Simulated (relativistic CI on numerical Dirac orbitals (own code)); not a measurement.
# The 5f ions of charge 5+

Method of calculation: Dirac-Coulomb-Breit CI, orbitals from a KLI potential per configuration, QED by a radiative potential, unscaled Slater integrals (own radial code, finite nucleus).

Each species is treated in one configuration, given outside its closed core, with all valence electrons in the open shell. Radial values are for the open shell of highest l, unscaled and averaged over j; ζ includes the Breit term. Labels give the leading LS character, summed over repeated terms.

| Ion | Configuration | Its lowest level | LS weight (%) | ⟨r⟩ (bohr) | ⟨r²⟩ (bohr²) | g_J | g√(J(J+1)) | ζ (cm⁻¹) |
| --- | --- | --- | --- | --- | --- | --- | --- | --- |
| U⁵⁺ | 5f | 2F°_5/2 | 100 | 1.277 | 1.918 | 0.856 | 2.53 | 2045 |
| Np⁵⁺ | 5f2 | 3H_4 | 90 | 1.23 | 1.778 | 0.821 | 3.67 | 2336 |
| Pu⁵⁺ | 5f3 | 4I°_9/2 | 86 | 1.187 | 1.658 | 0.754 | 3.75 | 2642 |
| Am⁵⁺ | 5f4 | 5I_4 | 84 | 1.148 | 1.552 | 0.634 | 2.84 | 2964 |
| Cm⁵⁺ | 5f5 | 6H°_5/2 | 72 | 1.113 | 1.459 | 0.392 | 1.16 | 3302 |
| Bk⁵⁺ | 5f6 | ? | ? | ? | ? | ? | ? | ? |
| Cf⁵⁺ | 5f7 | 8S°_7/2 | 81 | 1.051 | 1.302 | 1.939 | 7.70 | 4031 |
| Es⁵⁺ | 5f8 | 7F_6 | 75 | 1.024 | 1.236 | 1.449 | 9.39 | 4423 |
| Fm⁵⁺ | 5f9 | 6H°_15/2 | 71 | 0.9981 | 1.175 | 1.285 | 10.26 | 4834 |
| Md⁵⁺ | 5f10 | 5I_8 | 76 | 0.974 | 1.119 | 1.216 | 10.32 | 5265 |
| No⁵⁺ | 5f11 | 4I°_15/2 | 90 | 0.9514 | 1.068 | 1.185 | 9.47 | 5718 |
| Lr⁵⁺ | 5f12 | 3H_6 | 97 | 0.9301 | 1.022 | 1.161 | 7.52 | 6191 |

**Question.** Fill in the row of Bk⁵⁺.

**Answer.** Its lowest level J = 0 (mixed); LS weight (%) 49; ⟨r⟩ (bohr) 1.081; ⟨r²⟩ (bohr²) 1.377; g√(J(J+1)) 0.00; ζ (cm⁻¹) 3657.

Timing: 12 timed runs behind this needed 0.23 to 0.33 s of wall time each (median 0.27 s), on one thread (processor not recorded).
